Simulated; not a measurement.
Neutral darmstadtium, configuration [Rn] 5f13 6d10 7s1 (a chosen configuration; the ground configuration is not known).

Calculated with a radial shooting solver on a logarithmic mesh with Libxc functionals: non-relativistic Kohn-Sham, PBE, spin-polarised, spherical densities, point nucleus; open shells are filled with parallel spins first (spin-orbit coupling, left out, can overturn this in heavy ions); relativity is left out, which matters for an element this heavy.

Energy parts (eV):
| part | energy |
|---|---|
| total | -1067443.15 |
| kinetic | 1067264.81 |
| electron-nucleus | -2530412.78 |
| Hartree | 411570.63 |
| exchange-correlation | -15865.82 |

Orbitals (lengths in bohr, moments of r in powers of bohr; r(max) is where P^2 peaks; r(90%) holds 90 % of the orbital's charge):
orbital  occ.  eigenvalue (eV)      <r^2>      <r>    r(max)  r(90%)
1s up       1        -145597.2  0.0002517  0.01373  0.009122  0.0244
1s down     1        -145597.2  0.0002517  0.01373  0.009122  0.0244
2s up       1        -26194.17   0.003815  0.05709   0.04912  0.0873
2s down     1        -26194.13   0.003815  0.05709   0.04912  0.0873
2p up       3        -25492.71   0.002788  0.04804   0.03793  0.0773
2p down     3        -25492.69   0.002788  0.04804   0.03793  0.0773
3s up       1        -7015.004    0.02237   0.1402    0.1313   0.204
3s down     1        -7014.647    0.02237   0.1402    0.1313   0.204
3p up       3        -6658.034    0.02024   0.1324    0.1226   0.196
3p down     3        -6657.702    0.02024   0.1324    0.1226   0.196
3d up       5        -5990.591    0.01506   0.1139   0.09483   0.175
3d down     5        -5990.339    0.01506   0.1139   0.09483   0.175
4s up       1        -1957.917    0.09453   0.2901    0.2799   0.411
4s down     1        -1957.770    0.09452   0.2901    0.2799   0.411
4p up       3        -1782.785    0.09322   0.2871    0.2753   0.411
4p down     3        -1782.633    0.09321   0.2871    0.2753   0.411
4d up       5        -1453.595    0.08870   0.2783    0.2612   0.408
4d down     5        -1453.422    0.08869   0.2783    0.2612   0.408
4f up       7        -990.0675    0.07589   0.2569    0.2144   0.389
4f down     7        -989.8014    0.07588   0.2569    0.2145   0.389
5s up       1        -470.6272     0.3609   0.5689    0.5494   0.797
5s down     1        -469.7335     0.3609   0.5688    0.5493   0.797
5p up       3        -394.5868     0.3803   0.5828    0.5581   0.822
5p down     3        -393.6886     0.3803   0.5828    0.5581   0.822
5d up       5        -256.6298     0.4295   0.6165    0.5769   0.885
5d down     5        -255.7304     0.4296   0.6165    0.5768   0.885
5f up       7         -81.2415     0.5830   0.7093    0.6178    1.06
5f down     6         -80.3887     0.5843   0.7100    0.6177    1.07
6s up       1         -70.6451      1.612    1.203     1.113    1.70
6s down     1         -70.3257      1.616    1.204     1.114    1.70
6p up       3         -46.0155      1.933    1.313     1.185    1.88
6p down     3         -45.7540      1.935    1.314     1.187    1.88
6d up       5          -8.7348      3.787    1.796     1.433    2.75
6d down     5          -8.4626      3.722    1.783     1.433    2.72
7s up       1          -3.9803      15.59    3.682     2.995    5.54
7s down     0          -3.3225      15.38    3.660     2.986    5.49

The highest occupied level is 7s up at -3.980 eV. The density falls to 0.001 e/bohr^3 at r = 4.57 bohr.

Timing: the calculation behind this took 0.32 s on one thread (processor not recorded).
